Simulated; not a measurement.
PBE against PBE0 for [ZrCl3(OH)]+. Each level is taken at its own relaxed geometries (where no basis is named, def2-TZVP with def2 ECPs; DFT functionals carry a dispersion term only where D3 is named).

The structure compared is the lowest at PBE0 among those that both levels reach and that pass the checks made (modes over 15 cm⁻¹, clear bonding, no singlet with degenerate open orbitals and, where defined, T1 under 0.022 for singlets or 0.03 for open shells and <S²> within 0.1 of the pure value). Its geometry at PBE:

```xyz
6

Zr     0.3232     0.0376    -0.0797
Cl     1.9972     1.3883    -0.8876
Cl     0.8732    -1.4022     1.8052
Cl     0.3164    -2.2798    -0.8255
O     -1.3523     0.8551     0.0002
H     -2.1577     1.4010    -0.0125
```
Charge +1, spin multiplicity 2.

```tsv
quantity	PBE	r2SCAN	B3LYP (VWN5)	PBE0
shortest Cl–Zr bond of the doublet (Å)	2.298	2.290	2.299	___
longest Cl–Zr bond of the doublet (Å)	2.435	2.430	2.447	___
mean O–H bond of the doublet (Å)	0.973	0.965	0.965	___
mean O–Zr bond of the doublet (Å)	1.866	1.858	1.862	___
highest mode of the doublet (cm⁻¹)	3726	3816	3812	___
harmonic zero-point energy of the doublet (kcal/mol)	9.74	10.04	10.06	___
```

Estimate the withheld PBE0 values from the levels shown.


- shortest Cl–Zr bond of the doublet (Å), PBE0: 2.281
- longest Cl–Zr bond of the doublet (Å), PBE0: 2.427
- mean O–H bond of the doublet (Å), PBE0: 0.963
- mean O–Zr bond of the doublet (Å), PBE0: 1.848
- highest mode of the doublet (cm⁻¹), PBE0: 3867
- harmonic zero-point energy of the doublet (kcal/mol), PBE0: 10.24

PBE − PBE0: shortest Cl–Zr bond of the doublet (Å) +0.016; longest Cl–Zr bond of the doublet (Å) +0.008; mean O–H bond of the doublet (Å) +0.010; mean O–Zr bond of the doublet (Å) +0.018; highest mode of the doublet (cm⁻¹) -141; harmonic zero-point energy of the doublet (kcal/mol) -0.50.

Open shells are unrestricted. Only some starts were tried; other isomers or loose complexes may lie lower. Multiplicity 4 is left out (borderline bonding at PBE0). Modes are matched by rank, not by symmetry. The multiplicity alone is fixed; the levels may sit in different spatial states. 

PBE0 is itself an approximate functional, so these are differences between two approximations. Differences are taken before rounding.
Like structures have the same bonds, angles within 12° and torsions within 30°; open shells and d-metal species must also agree within 0.045 Å and 12 % in the top mode, and such a diatomic may not be both longer by over 0.015 Å and stiffer by over 3 % at one level, to screen out the grossest mismatches of electronic state.
Spin–orbit coupling is left out, which matters for heavy atoms.
Bonds are judged by distance (1.2 times the sum of covalent radii, 1.32 for bridging hydrogen, 1.5 where pieces are held stiffly; atoms across a flat four-ring of two O, N, S or halogen bridges, and doubly bridged s-block atoms, are not joined).
